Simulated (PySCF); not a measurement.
Cl2Hg, charge +1, doublet, geometry from GFN2-xTB (such geometries of metal compounds can be far from the true shape) (a state made from the parent by changing its charge; the spin is typed, not shown lowest) (core potentials on Hg); B3LYP/def2-SVP run with PySCF.

A correct input:

PySCF was given this input:
```python
from pyscf import gto, scf, dft

mol = gto.Mole()
mol.atom = '''
    Hg    0.000000    0.000000    0.000000
    Cl   -0.000000   -0.000000   -2.413138
    Cl    0.000000    0.000000    2.413138
'''
mol.basis = 'def2-svp'
mol.ecp = {'Hg': 'def2-svp'}
mol.charge = 1
mol.spin = 1
mol.verbose = 3
mol.build()

mf = dft.UKS(mol)
mf.xc = 'b3lyp'
mf.kernel()
mf.analyze()
```

It converges to -1073.33033 Eh.

Edit:
```diff
 mf.xc = 'b3lyp'
+mf.disp = 'd3-bj'
 mf.kernel()
```

Question: Predict the outcome of the edited job.

Answer: The dispersion key is misspelt. The run stops with an error: `ValueError: Unknown dispersion version d3-bj.`.

Edit:
```diff
 mol.ecp = {'Hg': 'def2-svp'}
-mol.charge = 1
+mol.charge = 2
 mol.spin = 1
```

Question: What happens when this is run?

Answer: The charge was typed as 2. The run stops with an error: `RuntimeError: Electron number 52 and spin 1 are not consistent`.

Edit:
```diff
 mol.ecp = {'Hg': 'def2-svp'}
-mol.charge = 1
 mol.spin = 1
```

Question: What does the program do after this edit?

Answer: The charge was left out. The run stops with an error: `RuntimeError: Electron number 54 and spin 1 are not consistent`.

Edit:
```diff
 mol.charge = 1
-mol.spin = 1
+mol.spin = 3
 mol.build()
```

Question: Predict the outcome of the edited job.

Answer: The spin was typed as 3, another state of the same parity. The run ends without an error, but with the wrong result: -1073.19722 Eh against -1073.33033 Eh for the correct input (83.5 kcal/mol). Signs: electrons (alpha, beta) 28, 25 in place of 27, 26; <S^2> 3.76 in place of 0.75.
